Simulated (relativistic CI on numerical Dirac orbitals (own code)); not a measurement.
Radial Dirac CI calculation of Mn⁵⁺.

Command:

```sh
python run_levels.py task.json out
```

Input:

```
atom Mn  Z=25  charge=5  electrons=20
nucleus A=55  rms_radius_fm=3.7057
hamiltonian dirac-coulomb  breit=on  qed=on  c_scale=1
orbitals kli  potential=per-configuration
slater_scale 1
correlation none
mixing on
grid step=0.0125 r_max=74.4
scf mixing=0.4 start=green max_iterations=150 tolerance=2e-08 node_fill=0.05
configurations
  [Ar] 3d2
  [Ar] 3d 4s
  [Ne] 3s2 3p5 3d3
  [Ar] 3d 4p
  [Ar] 3d 4d
end
```

Output:

```
SCF 1: [Ar] 3d2
 iter      energy (Ha)   residual   last orbital (Ha)
    1     -1140.286934   2.17e+00     -6.46814
    2     -1148.861423   1.00e+00     -4.57198
    3     -1151.039871   6.14e-02     -3.40164
    4     -1151.058015   4.37e-02     -3.49738
    5     -1151.061392   6.13e-03     -3.46876
    6     -1151.061413   5.14e-04     -3.45697
    7     -1151.061409   5.11e-05     -3.45587
    8     -1151.061410   8.90e-07     -3.45576
    9     -1151.061410   1.26e-06     -3.45576
   10     -1151.061410   8.53e-09     -3.45576
SCF 2: [Ar] 3d 4s
 iter      energy (Ha)   residual   last orbital (Ha)
    1     -1140.974394   2.08e+00     -3.12332
    2     -1148.012662   9.79e-01     -2.67165
    3     -1149.961544   4.77e-02     -2.34742
    4     -1149.970218   3.85e-02     -2.35003
    5     -1149.973792   7.21e-03     -2.33310
    6     -1149.973868   1.07e-04     -2.32863
    7     -1149.973870   5.56e-05     -2.32839
    8     -1149.973871   5.00e-06     -2.32837
    9     -1149.973871   7.54e-07     -2.32837
   10     -1149.973871   7.07e-08     -2.32837
   11     -1149.973871   4.68e-09     -2.32837
SCF 3: [Ne] 3s2 3p5 3d3
 iter      energy (Ha)   residual   last orbital (Ha)
    1     -1137.975578   2.19e+00     -6.46814
    2     -1146.934720   9.97e-01     -4.53646
    3     -1149.109729   6.55e-02     -3.38043
    4     -1149.132530   4.70e-02     -3.48329
    5     -1149.136141   7.68e-03     -3.45903
    6     -1149.136203   3.24e-04     -3.44346
    7     -1149.136206   7.11e-05     -3.44323
      ... 14 steps not shown
SCF 5: [Ar] 3d 4d
 iter      energy (Ha)   residual   last orbital (Ha)
    1     -1140.120781   2.10e+00     -2.11851
    2     -1147.221305   9.84e-01     -1.74940
    3     -1149.118138   4.92e-02     -1.51256
    4     -1149.133851   3.71e-02     -1.50914
    5     -1149.137282   4.72e-03     -1.49570
    6     -1149.137017   1.59e-04     -1.49398
    7     -1149.137025   9.32e-05     -1.49374
    8     -1149.137034   3.75e-06     -1.49374
    9     -1149.137034   2.85e-06     -1.49374
   10     -1149.137034   3.35e-08     -1.49373
   11     -1149.137034   7.91e-09     -1.49373
orbital energies (Ha): 2s -31.0282  2p1/2 -27.1036  2p3/2 -26.7207  3s -6.5057  3p1/2 -5.3545  3p3/2 -5.3029  3d3/2 -3.4624  3d5/2 -3.4558
configuration averages (Ha): Dirac-Coulomb, Breit, QED
  3p6 3d2                      -1151.061410    0.410039    0.273500
  3p6 3d 4s                    -1149.973871    0.410957    0.274023
  3p5 3d3                      -1149.136209    0.407601    0.273518
  3p6 3d 4p                    -1149.637988    0.410969    0.273646
  3p6 3d 4d                    -1149.137034    0.410441    0.273645
levels: no., configuration, term, J, E (cm-1), weight
   1 3p6 3d2                3F   2                0.0  1.00
   2 3p6 3d2                3F   3              714.4  1.00
   3 3p6 3d2                3F   4             1607.6  1.00
   4 3p6 3d2                1D   2            18740.8  0.97
   5 3p6 3d2                3P   0            21850.7  1.00
   6 3p6 3d2                3P   1            22106.6  1.00
   7 3p6 3d2                3P   2            22625.4  0.97
   8 3p6 3d2                1G   4            28708.9  1.00
   9 3p6 3d2                1S   0            69331.0  1.00
  10 3p6 3d 4s              3D   1           251146.7  1.00
  11 3p6 3d 4s              3D   2           251577.5  0.99
  12 3p6 3d 4s              3D   3           252409.9  1.00
  13 3p6 3d 4s              1D   2           257026.3  0.98
  14 3p6 3d 4p              1D*  2           319998.4  0.92
lowest total energy -1150.443125 Ha
end: converged
```

Against the reference input this run has: end of the grid at 74.4 bohr. The reference run ends at -1150.443125 Ha with Breit and QED terms. The change (end of the grid at 74.4 bohr) leaves the energy and the levels as they were.

Run time about 0.21 s of CPU on one thread of Intel Xeon Platinum 8488C (shared host).
